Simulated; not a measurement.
Born–Oppenheimer molecular dynamics of CH$_{11}$NOSi$_{3}$ (17 atoms, charge 0, multiplicity 1). It starts from a relaxed structure.

These are results of RKS r2SCAN/STO-3G, not measurements.

```json
{
 "ensemble": "NVT, Langevin thermostat",
 "time step": "1 fs",
 "steps asked": "153",
 "set temperature": "100 K",
 "friction": "0.02 /fs",
 "seed": "127737"
}
```

Frames 2 fs apart, positions in Å, forces in eV/Å.

Velocities at 70.0 fs (Å/ps):

```
N -1.01 4.70 5.80
C -0.33 2.45 3.02
O 0.67 0.03 3.67
Si -0.54 -2.08 -0.34
Si 0.85 3.91 -0.96
Si -0.81 0.15 -0.16
H -10.48 1.29 -19.42
H -14.76 -13.03 3.75
H -12.42 9.01 7.08
H -5.68 4.21 0.76
H -3.28 14.67 -7.24
H 13.50 -6.05 0.34
H -1.02 1.33 -3.41
H 8.53 6.55 -6.27
H -2.23 0.87 2.41
H -6.78 -9.52 0.25
H 0.97 -6.00 -2.35
```

```xyz
17
Properties=species:S:1:pos:R:3:forces:R:3 time_fs=70.0 energy_less_start_eV=0.174 T=93
N -2.009 -0.152 1.265 1.19 0.45 -0.57
C -0.833 -0.190 0.249 -0.38 0.50 -0.23
O -1.411 0.096 -1.116 -0.76 -0.04 0.37
Si -0.075 -1.924 0.295 1.13 -0.85 0.39
Si 0.370 1.251 0.717 -0.04 0.00 0.06
Si 1.984 1.455 -0.879 -0.24 0.66 0.82
H -2.545 0.703 0.942 -0.17 0.21 0.04
H -2.647 -0.916 0.930 -0.48 -0.50 -0.27
H -0.619 -0.029 -1.755 0.28 -0.07 0.22
H 0.207 -2.385 1.656 -0.30 0.18 -0.36
H -0.880 -2.910 -0.406 -0.10 0.22 0.14
H 1.229 -1.898 -0.367 -0.39 0.11 0.02
H -0.429 2.468 0.765 0.10 -0.19 0.05
H 0.871 0.981 2.054 0.13 0.12 -0.13
H 1.344 1.200 -2.127 -0.10 -0.13 -0.60
H 2.591 2.788 -0.954 -0.22 -0.48 0.10
H 3.010 0.477 -0.679 0.33 -0.20 -0.05
17
Properties=species:S:1:pos:R:3:forces:R:3 time_fs=72.0 energy_less_start_eV=0.183 T=94
N -2.010 -0.143 1.275 -0.39 -0.32 -1.26
C -0.836 -0.182 0.254 -0.14 0.19 -0.30
O -1.411 0.097 -1.108 -1.33 0.07 0.72
Si -0.075 -1.929 0.294 1.34 -0.27 0.19
Si 0.372 1.259 0.715 -0.15 -0.06 -0.03
Si 1.982 1.456 -0.878 -0.29 -0.27 0.61
H -2.568 0.705 0.908 0.19 -0.30 0.28
H -2.678 -0.946 0.939 0.75 0.85 0.24
H -0.628 -0.015 -1.741 0.79 -0.14 -0.17
H 0.189 -2.376 1.653 -0.26 0.03 -0.17
H -0.891 -2.877 -0.423 -0.22 -0.04 0.06
H 1.244 -1.915 -0.364 -0.65 0.13 0.15
H -0.435 2.467 0.759 0.10 -0.10 0.06
H 0.887 0.999 2.042 0.15 0.09 0.02
H 1.337 1.199 -2.134 0.01 -0.09 -0.38
H 2.574 2.766 -0.954 0.08 0.11 0.07
H 3.017 0.461 -0.679 0.00 0.13 -0.10
17
Properties=species:S:1:pos:R:3:forces:R:3 time_fs=74.0 energy_less_start_eV=0.180 T=92
N -2.011 -0.134 1.282 -0.66 -0.40 -1.34
C -0.838 -0.173 0.258 0.14 -0.17 -0.21
O -1.413 0.099 -1.100 -0.69 0.02 0.08
Si -0.074 -1.934 0.293 0.79 0.18 0.14
Si 0.375 1.266 0.713 -0.22 -0.14 -0.06
Si 1.980 1.456 -0.877 -0.38 -0.94 0.00
H -2.585 0.692 0.887 0.26 -0.20 0.35
H -2.679 -0.948 0.956 0.93 0.87 0.29
H -0.611 -0.003 -1.736 0.10 -0.03 0.31
H 0.160 -2.366 1.652 -0.18 -0.12 0.04
H -0.910 -2.849 -0.438 -0.21 -0.14 0.06
H 1.233 -1.932 -0.356 -0.34 0.13 0.03
H -0.443 2.461 0.754 0.08 0.04 0.06
H 0.907 1.022 2.032 0.14 0.05 0.12
H 1.336 1.190 -2.159 0.26 0.02 0.19
H 2.570 2.752 -0.963 0.24 0.45 0.06
H 3.024 0.450 -0.675 -0.25 0.37 -0.13
17
Properties=species:S:1:pos:R:3:forces:R:3 time_fs=76.0 energy_less_start_eV=0.161 T=97
N -2.011 -0.123 1.286 0.57 0.36 -0.80
C -0.839 -0.164 0.263 0.22 -0.43 0.02
O -1.418 0.101 -1.091 -0.22 -0.01 -0.25
Si -0.072 -1.938 0.292 -0.21 0.46 0.45
Si 0.376 1.273 0.712 -0.11 -0.26 0.01
Si 1.978 1.456 -0.877 -0.34 -0.83 -0.41
H -2.594 0.671 0.882 0.03 0.37 0.19
H -2.642 -0.919 0.986 -0.03 -0.50 -0.12
H -0.593 0.010 -1.714 -0.33 0.05 0.43
H 0.129 -2.360 1.658 -0.12 -0.19 0.03
H -0.935 -2.822 -0.451 -0.11 -0.15 0.11
H 1.210 -1.944 -0.341 0.36 0.11 -0.28
H -0.447 2.455 0.757 0.01 0.23 0.06
H 0.937 1.044 2.024 0.06 0.03 0.06
H 1.346 1.185 -2.181 0.37 0.08 0.52
H 2.572 2.757 -0.969 0.16 0.27 0.09
H 3.025 0.450 -0.672 -0.30 0.41 -0.12
17
Properties=species:S:1:pos:R:3:forces:R:3 time_fs=78.0 energy_less_start_eV=0.187 T=89
N -2.009 -0.113 1.288 1.33 1.11 -0.39
C -0.839 -0.157 0.267 0.14 -0.53 0.19
O -1.424 0.101 -1.083 -0.31 0.01 0.03
Si -0.070 -1.941 0.293 -1.14 0.46 0.78
Si 0.375 1.276 0.712 0.02 -0.18 0.16
Si 1.975 1.457 -0.878 -0.15 -0.23 -0.35
H -2.608 0.664 0.885 0.03 0.47 0.11
H -2.607 -0.907 1.012 -0.79 -1.48 -0.39
H -0.586 0.028 -1.673 -0.07 0.05 -0.07
H 0.093 -2.364 1.670 -0.07 -0.16 -0.15
H -0.964 -2.805 -0.459 0.11 -0.03 0.23
H 1.195 -1.955 -0.329 0.89 0.08 -0.51
H -0.448 2.459 0.757 0.02 0.22 0.06
H 0.968 1.066 2.022 -0.07 0.01 -0.10
H 1.371 1.185 -2.183 0.21 0.04 0.33
H 2.578 2.771 -0.969 -0.02 -0.08 0.12
H 3.022 0.465 -0.675 -0.13 0.22 -0.05
17
Properties=species:S:1:pos:R:3:forces:R:3 time_fs=80.0 energy_less_start_eV=0.154 T=98
N -2.005 -0.101 1.290 0.42 -0.04 -0.52
C -0.838 -0.152 0.273 0.03 -0.56 0.19
O -1.431 0.102 -1.075 -0.31 0.00 0.28
Si -0.070 -1.946 0.295 -1.13 0.56 0.59
Si 0.375 1.280 0.712 0.10 -0.04 0.14
Si 1.973 1.458 -0.880 -0.01 0.26 0.15
H -2.622 0.669 0.884 0.14 0.15 0.08
H -2.599 -0.944 1.029 -0.04 -0.13 -0.03
H -0.582 0.049 -1.639 0.14 0.06 -0.47
H 0.060 -2.378 1.672 0.02 -0.15 -0.15
H -0.991 -2.788 -0.456 0.23 0.00 0.23
H 1.205 -1.966 -0.334 0.59 0.05 -0.33
H -0.445 2.469 0.755 0.06 0.15 0.07
H 0.995 1.085 2.014 -0.15 -0.01 -0.13
H 1.405 1.187 -2.170 -0.14 -0.06 -0.30
H 2.584 2.775 -0.965 -0.10 -0.18 0.12
H 3.014 0.482 -0.685 0.15 -0.06 0.07
17
Properties=species:S:1:pos:R:3:forces:R:3 time_fs=82.0 energy_less_start_eV=0.189 T=79
N -2.001 -0.092 1.291 -0.32 -1.18 -0.50
C -0.836 -0.150 0.281 -0.05 -0.50 0.05
O -1.438 0.101 -1.067 0.31 -0.04 0.05
Si -0.071 -1.950 0.296 -0.26 0.76 0.32
Si 0.374 1.283 0.711 0.19 -0.01 0.05
Si 1.972 1.460 -0.880 0.13 0.28 0.47
H -2.630 0.678 0.890 0.22 -0.16 0.01
H -2.593 -0.983 1.042 0.57 1.18 0.24
H -0.572 0.077 -1.625 -0.32 0.09 -0.31
H 0.023 -2.407 1.668 0.12 -0.11 -0.12
H -1.006 -2.765 -0.442 0.06 -0.19 -0.01
H 1.236 -1.979 -0.352 -0.29 0.05 0.15
H -0.433 2.478 0.756 0.01 0.17 0.07
H 1.014 1.096 2.002 -0.16 -0.04 -0.04
H 1.438 1.190 -2.167 -0.36 -0.14 -0.69
H 2.587 2.768 -0.964 -0.06 -0.02 0.13
H 3.017 0.494 -0.686 0.21 -0.15 0.12
17
Properties=species:S:1:pos:R:3:forces:R:3 time_fs=84.0 energy_less_start_eV=0.189 T=77
N -1.998 -0.085 1.289 0.19 -0.59 -0.14
C -0.834 -0.148 0.290 -0.06 -0.39 -0.11
O -1.445 0.102 -1.060 0.66 -0.05 -0.09
Si -0.072 -1.952 0.299 0.22 0.79 0.09
Si 0.375 1.287 0.710 0.09 0.10 -0.11
Si 1.971 1.463 -0.880 0.19 -0.09 0.21
H -2.629 0.682 0.896 0.20 -0.16 -0.04
H -2.566 -0.968 1.062 0.02 0.51 0.05
H -0.574 0.107 -1.625 -0.59 0.06 -0.11
H -0.009 -2.443 1.659 0.20 -0.05 -0.03
H -1.020 -2.752 -0.430 0.00 -0.25 -0.17
H 1.258 -1.992 -0.358 -0.83 0.06 0.42
H -0.423 2.494 0.757 0.04 0.06 0.07
H 1.022 1.103 1.988 -0.08 -0.06 0.13
H 1.462 1.188 -2.187 -0.30 -0.08 -0.42
H 2.591 2.759 -0.954 0.00 0.20 0.12
H 3.027 0.501 -0.678 0.06 -0.06 0.12
17
Properties=species:S:1:pos:R:3:forces:R:3 time_fs=86.0 energy_less_start_eV=0.198 T=79
N -1.996 -0.080 1.286 1.24 0.57 0.37
C -0.831 -0.147 0.299 -0.07 -0.31 -0.36
O -1.450 0.104 -1.053 0.13 -0.08 0.29
Si -0.074 -1.953 0.304 -0.07 0.66 0.05
Si 0.373 1.292 0.708 -0.01 0.28 -0.22
Si 1.970 1.465 -0.880 0.29 -0.41 -0.32
H -2.621 0.678 0.898 -0.01 0.21 -0.15
H -2.544 -0.931 1.079 -0.90 -1.05 -0.27
H -0.601 0.141 -1.628 -0.04 0.04 -0.30
H -0.027 -2.481 1.647 0.25 0.02 0.08
H -1.034 -2.751 -0.419 0.09 -0.15 -0.19
H 1.251 -1.998 -0.349 -0.69 0.05 0.35
H -0.412 2.514 0.762 0.09 -0.13 0.05
H 1.024 1.104 1.977 0.00 -0.08 0.28
H 1.475 1.187 -2.220 -0.09 0.05 0.20
H 2.594 2.762 -0.940 -0.02 0.20 0.09
H 3.041 0.502 -0.665 -0.20 0.15 0.06
17
Properties=species:S:1:pos:R:3:forces:R:3 time_fs=88.0 energy_less_start_eV=0.182 T=96
N -1.992 -0.073 1.283 0.86 0.01 0.53
C -0.832 -0.146 0.307 0.15 -0.25 -0.68
O -1.455 0.107 -1.044 -0.33 -0.11 0.41
Si -0.075 -1.952 0.309 -1.17 0.35 0.26
Si 0.371 1.296 0.707 0.05 0.32 -0.09
Si 1.971 1.468 -0.879 0.36 -0.21 -0.53
H -2.610 0.685 0.896 -0.13 0.32 -0.20
H -2.552 -0.931 1.086 -0.59 -0.58 -0.18
H -0.634 0.177 -1.644 0.33 0.01 -0.28
H -0.029 -2.518 1.637 0.25 0.11 0.11
H -1.049 -2.756 -0.420 0.36 0.11 -0.04
H 1.215 -1.997 -0.326 0.15 0.03 -0.09
H -0.400 2.531 0.771 0.10 -0.24 0.02
H 1.023 1.100 1.979 -0.02 -0.06 0.17
H 1.489 1.195 -2.238 0.01 0.09 0.49
H 2.598 2.775 -0.920 -0.14 -0.05 0.08
H 3.043 0.509 -0.647 -0.22 0.15 0.02
17
Properties=species:S:1:pos:R:3:forces:R:3 time_fs=90.0 energy_less_start_eV=0.211 T=86
N -1.985 -0.068 1.282 -0.40 -0.98 0.44
C -0.832 -0.146 0.314 0.38 -0.14 -0.92
O -1.460 0.109 -1.034 -0.08 -0.07 -0.12
Si -0.078 -1.949 0.314 -1.88 0.03 0.73
Si 0.370 1.301 0.705 0.26 0.16 0.29
Si 1.973 1.471 -0.880 0.45 0.31 -0.24
H -2.603 0.706 0.894 0.06 -0.11 -0.08
H -2.572 -0.957 1.090 0.28 0.87 0.03
H -0.653 0.216 -1.670 -0.05 -0.09 0.29
H -0.022 -2.557 1.637 0.20 0.31 -0.14
H -1.054 -2.754 -0.425 0.46 0.22 0.04
H 1.188 -1.991 -0.306 0.86 0.02 -0.46
H -0.387 2.543 0.785 0.04 -0.24 -0.01
H 1.018 1.088 1.993 -0.14 0.02 -0.18
H 1.511 1.206 -2.236 -0.08 0.05 0.27
H 2.603 2.792 -0.897 -0.29 -0.35 0.04
H 3.040 0.524 -0.631 -0.06 -0.02 0.02
17
Properties=species:S:1:pos:R:3:forces:R:3 time_fs=92.0 energy_less_start_eV=0.238 T=68
N -1.978 -0.067 1.282 -1.10 -0.72 0.42
C -0.832 -0.148 0.318 0.54 0.03 -1.03
O -1.465 0.112 -1.023 -0.06 -0.04 -0.48
Si -0.082 -1.947 0.319 -1.38 -0.08 0.75
Si 0.369 1.306 0.704 0.47 -0.12 0.61
Si 1.975 1.474 -0.881 0.50 0.51 0.20
H -2.599 0.721 0.890 0.38 -0.55 0.13
H -2.583 -0.957 1.099 0.51 1.12 0.02
H -0.672 0.256 -1.681 -0.18 -0.18 0.60
H -0.011 -2.585 1.634 0.15 0.43 -0.23
H -1.046 -2.746 -0.424 0.31 0.13 -0.07
H 1.193 -1.981 -0.304 0.62 0.03 -0.37
H -0.372 2.548 0.807 -0.09 -0.12 -0.06
H 1.009 1.076 2.006 -0.19 0.07 -0.45
H 1.530 1.214 -2.228 -0.20 -0.02 -0.07
H 2.600 2.799 -0.880 -0.30 -0.38 0.00
H 3.040 0.536 -0.614 0.01 -0.10 0.01
```

Of the whole run (153 fs, mean temperature of the second half 83 K): The mean temperature of the second half is 17 % below the set value. A run of 0.15 ps of so small a system gives no equilibrium averages. Limits of this set-up: minimal basis.

Run time: 20 min on 1 CPU thread of a shared host.
